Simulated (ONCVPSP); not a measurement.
**Plane-wave convergence, ONCV potential for copper (Cu)**

```
Element                 : copper (Cu)
Generator               : ONCVPSP 4.0.1
Type                    : optimised norm-conserving Vanderbilt (ONCV)
Functional              : LDA (Perdew-Zunger)
Relativity              : scalar-relativistic
Frozen core             : [Ne] 3s2
Valence charge          : 17
Reference configuration : 3p6 3d10 4s1
Partial waves           : 4s: rc 1.95 bohr, ncon 5, nbas 9, qcut 3.1 1/bohr, 2 projectors, debl 3.8 Ha; 3p: rc 0.75 bohr, ncon 4, nbas 7, qcut 11.9 1/bohr, 2 projectors, debl 0.4 Ha; 3d: rc 1.45 bohr, ncon 3, nbas 8, qcut 11.4 1/bohr, 2 projectors, debl 4 Ha
Local potential         : polynomial inside 0.55 bohr (lpopt 5, dvloc0 0 Ha)
Core correction         : Teter function, fcfact 6, rcfact 1.25
```

In the p channel the program set the typed energies aside and used -2.647, 0.250 Ha.

Problem. For each optimised wave give the share of its norm inside rc, the residual kinetic energy above qcut (Ha) and the cutoffs (Ha) for errors of 10, 1, 0.1 and 0.01 mHa per electron.

Solution.

```
         wave  norm inside rc  residual KE  10 mHa  1 mHa  0.1 mHa  0.01 mHa
           4s           0.221      1.6e-03     3.1    5.5     21.2      45.8
s projector 2           0.134      2.8e-01    13.2   30.4     52.6      73.3
           3p           0.560      9.8e-04    33.7   70.5    229.3     274.2
p projector 2           0.031      8.0e-05    24.8   34.5     67.8     182.1
           3d           0.800      8.5e-06    41.5   48.9     55.3      63.3
d projector 2           0.101      4.6e-06    42.6   51.2     57.8      63.5
```

The occupied waves need 71 Ha and 229 Ha for 1 and 0.1 mHa. Note: ghosts flagged at negative energy: s at -334.6 eV; GHOST(+) flagged for s at 152.3 eV. A true bound ghost makes a file unfit for plane-wave use. 2 of 4 tests not solved or not reliable.

The ONCVPSP run behind this needed 2.4 s of wall time on one thread (processor not recorded).
